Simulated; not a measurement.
Someone proposes this structure and relaxes it. Ge(CH3)3(OH), start shape: seesaw, trans C/C.

```xyz
15

Ge    -0.4787    -0.2497     0.0586
C     -0.4787    -0.2497     2.1217
H     -1.5062    -0.2497     2.4856
H      0.0350    -1.1396     2.4856
H      0.0350     0.6401     2.4856
C     -0.4787    -0.2497    -2.0045
H      0.5487    -0.2497    -2.3683
H     -0.9925    -1.1396    -2.3683
H     -0.9925     0.6401    -2.3683
C      1.5844    -0.2497     0.0586
H      1.9482    -0.2497     1.0861
H      1.9482    -1.1396    -0.4551
H      1.9482     0.6401    -0.4551
O     -1.4577     1.4458     0.0586
H     -1.6626     1.8008    -0.8205
```
Charge 0, spin multiplicity 1.

What does the optimisation end at, by PBE0/def2-TZVP, restricted?

After 23 energy evaluations the energy has fallen by 58.8 kcal/mol and the intended bonds are there, in a shape that is tetrahedral. The end point (Cs): minimum.

Final distances Ge1–C2 1.944 Å, Ge1–C6 1.955 Å, Ge1–C10 1.955 Å, Ge1–O14 1.797 Å; angles at Ge1 103, 109, 109, 111, 112, 112°.

Bonds are judged by distance (1.2 times the sum of covalent radii, 1.32 for bridging hydrogen, 1.5 where pieces are held stiffly; atoms across a flat four-ring of two O, N, S or halogen bridges, and doubly bridged s-block atoms, are not joined).
